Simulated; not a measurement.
def2 core potentials replace the inner electrons of Sn.

Species: football cage [(HSn)11(allylSn)O14(OH)6]2+, five-coordinate site (charge 2, multiplicity 1).

### Question
Give a relaxed geometry from PBE-D3(BJ)/def2-SVP run with an electronic-structure code.

### Answer
This is not unique; one that fits is the end point of this relaxation, one of several conformers.
Cartesian coordinates (Å) in one orientation:
```xyz
57

Sn     2.538     0.119    -0.457
Sn     0.742     2.863    -0.048
Sn    -2.524     2.698    -0.394
Sn    -3.998    -0.190     0.163
Sn    -2.242    -2.944    -0.232
Sn     1.024    -2.763     0.114
O      1.787     1.454     1.058
O     -1.007     2.894     1.089
O     -3.233     1.454     1.189
O     -3.076    -1.689     1.279
O     -0.717    -2.902     1.257
O      1.925    -1.198     1.136
Sn     1.299     0.146     2.684
Sn    -1.741     1.703     2.726
Sn    -1.572    -1.699     2.825
O     -0.699     0.025     1.934
O      0.201     1.732     3.660
O     -2.515    -0.012     3.781
O      0.359    -1.479     3.756
O      1.581     1.626    -1.568
O     -0.789     2.826    -1.540
O     -3.426     1.123    -1.421
O     -3.293    -1.529    -1.345
O     -0.499    -2.965    -1.373
O      1.736    -1.537    -1.476
Sn     0.085     1.625    -3.103
Sn    -2.782    -0.220    -2.977
Sn     0.253    -1.776    -3.005
O     -0.796    -0.099    -2.210
O     -1.839     1.386    -4.064
O     -1.682    -1.784    -3.972
O      1.089    -0.057    -4.023
H      1.511     4.388     0.026
H     -3.456     4.121    -0.557
H     -5.695    -0.270     0.344
H     -3.027    -4.461    -0.309
H      1.939    -4.199     0.273
H      2.751     0.244     3.595
H     -2.491     2.927     3.668
H     -2.199    -2.936     3.836
H      0.539     2.382     4.305
H     -3.204    -0.026     4.472
H      0.764    -2.066     4.423
H      0.685     2.861    -4.134
H     -4.234    -0.319    -3.888
H      0.977    -3.002    -3.965
H     -2.285     2.029    -4.649
H     -2.059    -2.499    -4.520
H      1.433    -0.066    -4.937
C      4.724     0.204    -0.395
C      5.135     0.740     0.930
C      5.492    -0.024     1.983
H      5.012     0.839    -1.255
H      5.034    -0.843    -0.577
H      5.137     1.839     1.037
H      5.506    -1.125     1.923
H      5.820     0.431     2.930
```
